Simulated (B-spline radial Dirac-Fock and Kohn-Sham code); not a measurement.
Model: Dirac-Fock ΔSCF + Breit + QED. Program: an atomic code on a B-spline grid. Electron correlation is not included.

Question: Identify the element and charge state from the binding energies below (tabulated ground configuration; the least bound level is included).

```csv
level,binding energy (eV)
L1,25167.0
M2,8027.7
M3,7070.9
M4,6505.4
M5,6314.1
N1,3832.6
"N4,5",3067.8
```

Answer: Np⁵²⁺: Z = 93 with 41 electrons, [Kr] 4d5.

Values without a named source are computed, but for edge energies of neutral atoms, which are taken from tables.
